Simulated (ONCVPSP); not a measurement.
# Pseudopotential generation for Bi (Z = 83): ONCV, PBE, fully relativistic.

ONCVPSP 4.0.1 was run on this input:

```
# ATOM AND REFERENCE CONFIGURATION
# atsym  z   nc   nv     iexc    psfile
  Bi 83.00   13    2        4      upf
#
#   n    l    f
    1    0    2.00
    2    0    2.00
    2    1    6.00
    3    0    2.00
    3    1    6.00
    3    2   10.00
    4    0    2.00
    4    1    6.00
    4    2   10.00
    4    3   14.00
    5    0    2.00
    5    1    6.00
    5    2   10.00
    6    0    2.00
    6    1    1.00
#
# PSEUDOPOTENTIAL AND OPTIMIZATION
# lmax
    2
#
#   l,   rc,      ep,       ncon, nbas, qcut
    0    1.90    0.00    3    7    3.80
    1    2.25    0.00    4    7    3.80
    2    2.05    0.42    5    9    4.70
#
# LOCAL POTENTIAL
# lloc, lpopt,  rc(5),   dvloc0
    4    2    1.25    3.00
#
# VANDERBILT-KLEINMAN-BYLANDER PROJECTORs
# l, nproj, debl
    0    2    2.60
    1    3    3.30
    2    2    1.50
#
# MODEL CORE CHARGE
# icmod, fcfact, rcfact
    1    0.65    0.00
#
# LOG DERIVATIVE ANALYSIS
# epsh1, epsh2, depsh
   -3.00    5.00    0.02
#
# OUTPUT GRID
# rlmax, drl
    6.00    0.01
#
# TEST CONFIGURATIONS
# ncnf
    4
# nvcnf
#   n    l    f
    2
    6    0    2.00
    6    1    3.00
#
    2
    6    0    2.00
    6    1    2.00
#
    2
    6    0    2.00
    6    1    0.00
#
    2
    6    0    1.00
    6    1    3.00
#
```

Command:

```bash
oncvpspr.x < Bi.dat > Bi.out
```

Resulting log (shortened: citation, most of the input echo, consistency checks and plot data are left out):

```
ONCVPSP  (Optimized Norm-Conservinng Vanderbilt PSeudopotential)
relativistic version 4.0.1

#   n    l    f        energy (Ha)
    1    0    2.00    -3.3272922D+03
    2    0    2.00    -5.9779749D+02
    2    1    6.00    -4.8901834D+02    -5.7428457D+02
    3    0    2.00    -1.4476951D+02
    3    1    6.00    -1.1507479D+02    -1.3416676D+02
    3    2   10.00    -9.3699265D+01    -9.7745545D+01
    4    0    2.00    -3.3724762D+01
    4    1    6.00    -2.4412462D+01    -2.9117370D+01
    4    2   10.00    -1.6054013D+01    -1.6931907D+01
    4    3   14.00    -6.1457827D+00    -6.3475465D+00
    5    0    2.00    -6.4256207D+00
    5    1    6.00    -3.9241014D+00    -4.8299775D+00
    5    2   10.00    -1.5894376D+00    -1.7005792D+00
    6    0    2.00    -1.1266508D+00
    6    1    1.00    -6.7907646D-01    -7.7877027D-01

Reference configufation results
  iterations    23
  all-electron total energy (Ha)   -2.15805979D+04

Begin loop to  construct optimized pseudo wave functions
and semi-local pseudopoentials for all angular momenta

   Wellstate for l =  0  n =  8 kap= -1
     eigenvalue =   1.4733
     asymptotic potential =   1.9733
     half-point radius =  3.5269

Calculating optimized projector #   1

 for l=   0

    Fraction of norm inside rc  0.430875
    Optimizing pswf for qcut=   3.80 a_B^-1,  ecut=   7.24 Ha
    Residual kinetic energy error=  8.30D-04 Ha
 ERROR pspot:  first pseudo wave function has node,          program will stop
 ERROR pspot: try changing psp parameters for this l
```

The run stopped because the optimised pseudo-wave of the first projector has a node, so the radial equation cannot be inverted for a potential.

The run took about 0.23 s on one core of a shared server CPU.
